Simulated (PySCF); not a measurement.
Level of theory: B3LYP-D3(BJ)/def2-TZVP (PySCF 2.14.0). Isolated molecules, 0 K electronic values unless said otherwise. One relaxed conformer stands for a flexible species; it need not be the lowest. B3LYP has the VWN-RPA correlation part, as in Gaussian. Delta-SCF ions had no search for a lower state. 

Reference species (SMILES): `O=C[C@@H]1CO1` (O–C–C–O torsion 155°) (neutral, multiplicity 1).

```yaml
HOMO–LUMO gap: 5.99 eV
vertical ionisation energy (Delta-SCF): 10.15 eV
```

Changed species: `O/C=C1/CO1` (H–O–C–C torsion 0°).

Problem. Predict the effect on the HOMO–LUMO gap and vertical ionisation energy (Delta-SCF).

Solution. the HOMO–LUMO gap rises by 0.61 eV, to 6.60 eV; the vertical ionisation energy (Delta-SCF) drops by 1.56 eV, to 8.59 eV.
